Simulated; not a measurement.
The numbers below are computed, except where a source is named.
Cf V, 94 electrons, occupied as [Rn] 5f8. Level of theory: Dirac Kohn-Sham, PBE, spin-unpolarised, spherical densities, finite nucleus; open shells fill j = l - 1/2 first; Fermi nuclear charge, rms radius 5.84 fm (estimated from 0.836 A^(1/3) + 0.57 fm) (a radial shooting solver on a logarithmic mesh with Libxc functionals).

Normalised radial functions P(r) = r R(r) (large component), r in bohr:

```
   r/bohr * 5d5/2, o 6p1/2 (the largest magnitude, 1.31, reaches the edge; | marks zero, & curves that meet)
 0.002206                             *o
 0.002942                             *o
 0.003956                             *o
 0.005276                             * o
 0.007093                             * o
 0.009461                             *  o
  0.01272                             *  o
  0.01696                             |*  o
  0.02281                             | * o
  0.03067                             |  o*
   0.0409                             |o    *
  0.05499                           o |        *
  0.07334                        o    |          *
  0.09861                        o    |         *
   0.1315                            o|   *
   0.1768                      *      |    o
   0.2358              *              |       o
   0.3171                  *          |o
   0.4229                    o        |    *
   0.5686                   o         |                      *
   0.7583                             |  o                       *
     1.02                             |                o *
    1.371                             |       *           o
    1.828                             | *           o
    2.458                             *     o
    3.278                             *o
    4.408                             &
```

5d5/2: eigenvalue -167.24 eV, 2 radial nodes at r = 0.146, 0.391 bohr, <r> = 0.782 bohr, 90 % of the charge inside 1.14 bohr. 6p1/2: eigenvalue -76.532 eV, 4 radial nodes at r = 0.0468, 0.139, 0.322, 0.716 bohr, <r> = 1.40 bohr, 90 % of the charge inside 2.00 bohr.

The run behind this needed 0.17 s of wall time on one thread (processor not recorded).
